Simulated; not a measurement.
Consider the formal exchange of groups at a B–Si bond: `CO[SiH2]BO` + `CSC(=N)N` → `CSC(=N)BO` + `CO[SiH2]N`.

Calculated with an electronic-structure code (gas phase, PBE0-D4/def2-TZVP geometries, no zero-point term in ΔE). CCSD(T)/CBS is the MP2 limit (def2-TZVPP, def2-QZVPP) plus CCSD(T) − MP2 in def2-TZVPP, frozen cores. This one scheme is used for every species. Functionals use def2-TZVPP. B3LYP here is the variant with VWN-RPA as its local correlation; programs differ in this. Each species was taken in one conformer, which may not be the lowest.

```
     species  B3LYP-D4 energy (Eh)
`CO[SiH2]BO`            -507.31542
  `CSC(=N)N`            -587.64170
 `CSC(=N)BO`            -633.02832
 `CO[SiH2]N`            -461.97295
```

**Question.** Work out ΔE.

**Answer.** ΔE = (-633.02832) + (-461.97295) − (-507.31542) − (-587.64170) = -0.04415 Eh = -115.9 kJ/mol. CCSD(T)/CBS gives -125.5 kJ/mol.

Largest T1 diagnostic among the species: 0.015.

From PBE to PBE0 (25 % exact exchange), in def2-TZVPP and without D4, ΔE moves by −3.9 kJ/mol.

Wall times of runs on species here (11 to 12 atoms): PBE0-D4/def2-TZVPP single point (4 runs), 2.6 to 3.4 s each on 2 to 4 threads; PBE0-D4/def2-TZVP vibrational analysis, 3.8 min on 4 threads. They ran on various AMD EPYC, Arm Neoverse and Intel Xeon processors. The hosts were shared, so the times are rough. The program was a development build.
